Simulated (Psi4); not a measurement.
Someone meant to run Psi4 1.11 with CCSD/STO-3G on C4H3S, charge -1, singlet, geometry from GFN2-xTB (a gas-phase anion, which may not be bound at this level).

The Psi4 input:
```
memory 2 GB

molecule mol {
-1 1
S    -0.00082766    0.05267305
C    -0.01458724    1.38257716   -0.00751956
C     0.01279089   -1.21209334   -0.00380212
C    -0.00751256    0.73867156   -1.22850840
C     0.00746439   -0.68017748   -1.25133482
H     0.02360557   -2.24376413    0.30791021
H    -0.01333077    1.31026799   -2.15798828
H     0.01403491   -1.28314000   -2.15802336
}

set {
  basis sto-3g
  reference rhf
}

energy('ccsd')
print_variables()
```

It wrote (shortened):

```
Traceback (most recent call last):
  File "psi4", line 375, in <module>
  File "<string>", line 15, in <module>
  File "site-packages/psi4/driver/molutil.py", line 285, in geometry
  File "site-packages/qcelemental/molparse/from_string.py", line 263, in from_string
  File "site-packages/qcelemental/molparse/from_string.py", line 243, in from_string
  File "site-packages/qcelemental/molparse/from_string.py", line 190, in parse_as_xyz_ish

qcelemental.exceptions.MoleculeFormatError: Unprocessable Molecule remnants under [psi4, xyz, xyz+, psi4+]:
-1 1

Printing out the relevant lines from the Psithon --> Python processed input file:
    from psi4.driver.wrapper_database import database, db, DB_RGT, DB_RXN
    from psi4.driver.wrapper_autofrag import auto_fragments
    psi4_io = core.IOManager.shared_object()
    core.set_memory_bytes(2000000000)

--> mol = geometry("""
    -1 1
    S    -0.00082766    0.05267305
    C    -0.01458724    1.38257716   -0.00751956
    C     0.01279089   -1.21209334   -0.00380212
    C    -0.00751256    0.73867156   -1.22850840

!------------------------------------------------------------------!
!                                                                  !
!  Unprocessable Molecule remnants under [psi4, xyz, xyz+, psi4+]: !
! -1 1                                                             !
!                                                                  !
!------------------------------------------------------------------!
```

Diagnose this run.

The z coordinate of atom 1 was lost. The program stops before any SCF cycle: `qcelemental.exceptions.MoleculeFormatError: Unprocessable Molecule remnants under [psi4, xyz, xyz+, psi4+]:`. Mend: give three coordinates.
```diff
 -1 1
-S    -0.00082766    0.05267305
-C    -0.01458724    1.38257716   -0.00751956
-C     0.01279089   -1.21209334   -0.00380212
-C    -0.00751256    0.73867156   -1.22850840
-C     0.00746439   -0.68017748   -1.25133482
-H     0.02360557   -2.24376413    0.30791021
-H    -0.01333077    1.31026799   -2.15798828
-H     0.01403491   -1.28314000   -2.15802336
+S    -0.000828    0.052673    1.184693
+C    -0.014587    1.382577   -0.007520
+C     0.012791   -1.212093   -0.003802
+C    -0.007513    0.738672   -1.228508
+C     0.007464   -0.680177   -1.251335
+H     0.023606   -2.243764    0.307910
+H    -0.013331    1.310268   -2.157988
+H     0.014035   -1.283140   -2.158023
 }
```
The mended run converges to -544.59253 Eh.
